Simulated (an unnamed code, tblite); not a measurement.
Cost and result up the ladder for Al(PMe2H)F3 (C2H7AlF3P) (14 atoms). Charge 0, multiplicity 1. Geometry: PBE0-D4/def2-SVP.

```xyz
14

Al   -0.6925    1.1878    1.6625
P    -0.2714   -0.5766    0.0552
C    -0.7514    0.0117   -1.5998
C     1.5252   -0.8695    0.0017
H    -0.8350   -1.8731    0.1446
H    -1.8451    0.1163   -1.6409
H    -0.4091   -0.6587   -2.4002
H    -0.3069    1.0104   -1.7224
H     2.0045    0.1138   -0.1136
H     1.8465   -1.2957    0.9629
H     1.8191   -1.5348   -0.8218
F     0.2877    2.2075    0.7503
F    -0.0445    0.6516    3.1020
F    -2.3271    1.5093    1.6194
```

The unnamed code on 4 threads of Intel Xeon on a shared host; xTB runs through tblite. Times are rough, summed over both states, and most runs start from the orbitals of an earlier one. PBE0-D4/def2-TZVP serves as the yardstick here, not as an exact answer. Differences are given only for rows in sets of like size (and for xTB, whose basis is part of the method), since another set adds its own error. The other state is a doublet.

The xTB rows come from tblite. HSE06 is defined as in plane-wave codes, on full-range PBE exchange. Correlated methods freeze 15 core orbitals. The rows differ in basis, and correlated rows in double-zeta sets carry the largest basis error.

Correlated methods converge slowly with the basis, most of all in double-zeta sets.

Raw xTB energies of ions are shifted by several eV.

| level | functions | wall time | vertical IE (eV) | difference from PBE0-D4/def2-TZVP (eV) |
| --- | --- | --- | --- | --- |
| GFN2-xTB | 45 | – | 14.37 | 3.54 |
| GFN1-xTB | 52 | – | 15.24 | 4.41 |
| PBE-D4/def2-TZVP | 271 | 20 s | 10.34 | -0.49 |
| PBE0-D4/def2-TZVP | 271 | 38 s | 10.83 | 0.00 |
| HSE06-D4/def2-TZVP (with forces) | 271 | 42 s | 10.81 | -0.02 |
| CCSD(T)/def2-SVP | 141 | 3.8 min | 11.03 | – |
